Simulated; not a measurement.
## Relative stability

The two ends of one reaction step of C₂H₈BFO, singlet (PBE0-D4/def2-TZVP).

A:

| atom | x (Å) | y (Å) | z (Å) |
| --- | --- | --- | --- |
| B1 | -0.2675 | 0.2918 | -0.1005 |
| F2 | -1.0663 | 0.9703 | -0.9979 |
| C3 | 1.0478 | 1.0563 | 0.3389 |
| C4 | -1.0406 | -0.6660 | 0.8957 |
| H5 | 0.8426 | -0.4358 | -2.0102 |
| O6 | 0.4475 | -0.9654 | -1.3075 |
| H7 | 1.5480 | 1.5622 | -0.4942 |
| H8 | 1.7723 | 0.4046 | 0.8330 |
| H9 | 0.7795 | 1.8392 | 1.0566 |
| H10 | -1.5217 | -0.0583 | 1.6697 |
| H11 | -0.3791 | -1.3694 | 1.4071 |
| H12 | -1.8414 | -1.2339 | 0.4096 |
| H13 | -0.3212 | -1.3957 | -1.7002 |

B:

B1  (-0.113, -0.149, 0.142)
F2  (0.502, 1.077, -3.148)
C3  (0.871, 1.025, 0.447)
C4  (-0.691, -1.105, 1.243)
H5  (0.131, 0.561, -2.454)
O6  (-0.472, -0.325, -1.176)
H7  (1.383, 1.405, -0.439)
H8  (1.612, 0.751, 1.203)
H9  (0.299, 1.857, 0.877)
H10  (-0.991, -0.551, 2.137)
H11  (0.103, -1.788, 1.572)
H12  (-1.536, -1.720, 0.920)
H13  (-1.098, -1.038, -1.325)
(Å)

Basis: def2-TZVPP; cores frozen in the correlated methods. B3LYP uses VWN-RPA correlation.

(1) Which structure is lower at CCSD(T), and by how much? (Judge from chemistry; the value comes from the calculation.)

The T1 diagnostic stays at or below 0.011.

## Answers

(1) The calculation gives: B, by 0.040 eV (electronic energy, against the other); a gap this small isn't resolved in one triple-zeta basis. By their contacts, A is a complex of C₂H₆BF ([CH3][B]([CH3])[F]) + H₂O and B is a complex of C₂H₇BO ([CH3][B]([CH3])[OH]) + HF.

All methods give the same order:

| method | E(B) − E(A) (eV) |
| --- | --- |
| SPW92 | -0.016 |
| PBE-D4 | -0.101 |
| BLYP-D4 | -0.144 |
| r2SCAN-D4 | -0.020 |
| B97M-V | -0.030 |
| PBE0-D4 | -0.088 |
| B3LYP-D4 | -0.131 |
| r2SCAN0-D4 | -0.033 |
| BHLYP-D4 | -0.104 |
| CAM-B3LYP-D4 | -0.099 |
| wB97X-V | -0.040 |
| wB97M-V | -0.021 |
| B2PLYP | -0.115 |
| PBE-QIDH | -0.062 |
| RPA on PBE | -0.007 |
| HF | -0.157 |
| MP2 | -0.057 |
| CCSD | -0.056 |
| CCSD(T) | -0.040 |

Labels in which every atom is bracketed show which atoms are joined, not bond orders.

For scale, one of the runs: CCSD(T)/def2-TZVPP, 267 basis functions, launched by `dft run in.yaml --threads 8 --pin off --events-out ev --progress --plain --max-ram 19148MiB`. The run took 61 s on 8 CPU threads of a Oxide Virtual Turin-like (shared host), with 7.4 GiB of host memory at its peak.
